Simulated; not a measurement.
All-electron atom: Fl I in [Rn] 5f14 6d10 7s2 7p1.75 6f0.25 (fractional occupations, a model configuration).

Method: scalar-relativistic Kohn-Sham, SCAN, spin-polarised, spherical densities, finite nucleus; open shells are filled with parallel spins first (spin-orbit coupling, left out, can overturn this in heavy ions); meta-GGA in the generalised Kohn-Sham scheme; Fermi nuclear charge, rms radius 6.1 fm (estimated from 0.836 A^(1/3) + 0.57 fm); computed with a radial shooting solver on a logarithmic mesh with Libxc functionals.

Energy parts (eV):
| part | energy |
|---|---|
| total | -1339840.57 |
| kinetic | 1802620.83 |
| electron-nucleus | -3596685.63 |
| Hartree | 473465.40 |
| exchange-correlation | -19241.17 |

Orbitals (lengths in bohr, moments of r in powers of bohr; r(max) is where P^2 peaks):
orbital,occ.,eigenvalue (eV),<1/r>,<r^4>,r(max)
1s up,1,-202019.8,196.4,5.537e-08,0.005005
1s down,1,-202019.8,196.4,5.537e-08,0.005005
2s up,1,-41552.08,46.37,6.638e-06,0.03305
2s down,1,-41552.08,46.37,6.638e-06,0.03305
2p up,3,-30791.29,32.17,8.420e-06,0.03106
2p down,3,-30791.28,32.17,8.420e-06,0.03106
3s up,1,-11208.45,16.42,0.0002375,0.09608
3s down,1,-11208.43,16.42,0.0002375,0.09608
3p up,3,-8340.131,12.61,0.0003651,0.1053
3p down,3,-8340.120,12.61,0.0003651,0.1053
3d up,5,-6660.243,11.29,0.0002979,0.08761
3d down,5,-6660.233,11.29,0.0002979,0.08761
4s up,1,-3243.383,7.148,0.004421,0.2134
4s down,1,-3243.374,7.148,0.004421,0.2134
4p up,3,-2315.352,5.749,0.007364,0.2403
4p down,3,-2315.345,5.749,0.007364,0.2403
4d up,5,-1674.049,5.125,0.009011,0.2433
4d down,5,-1674.040,5.125,0.009011,0.2433
4f up,7,-1089.057,4.753,0.008116,0.2051
4f down,7,-1089.046,4.753,0.008116,0.2051
5s up,1,-859.4141,3.381,0.06341,0.4246
5s down,1,-859.4247,3.380,0.06343,0.4246
5p up,3,-550.6912,2.749,0.1168,0.4891
5p down,3,-550.7329,2.749,0.1169,0.4891
5d up,5,-314.8834,2.356,0.1975,0.5363
5d down,5,-314.9193,2.356,0.1976,0.5364
5f up,7,-100.4655,1.928,0.4484,0.5869
5f down,7,-100.4471,1.928,0.4494,0.5869
6s up,1,-162.9906,1.553,1.063,0.8371
6s down,1,-163.1764,1.551,1.073,0.8372
6p up,3,-79.0795,1.187,2.710,1.016
6p down,3,-79.4682,1.184,2.720,1.018
6d up,5,-18.8951,0.8338,12.85,1.292
6d down,5,-18.9372,0.8424,11.94,1.287
6f up,0.25,-0.1743,0.02613,3761000,40.86
7s up,1,-17.1760,0.5846,44.70,1.902
7s down,1,-16.6422,0.5975,40.48,1.896
7p up,1.75,-5.0442,0.3621,296.3,2.815

The highest occupied level is 6f up at -0.174 eV. Summed over all electrons, <r^2> = 526.5 bohr^2, which gives a Langevin (diamagnetic) susceptibility term of -417 x 10^-6 cm^3/mol.

Empty levels of this run are not shown, since the potential may be unsettled where no density lies.

Timing: the run behind this took 1.4 s of wall time on one thread (processor not recorded).
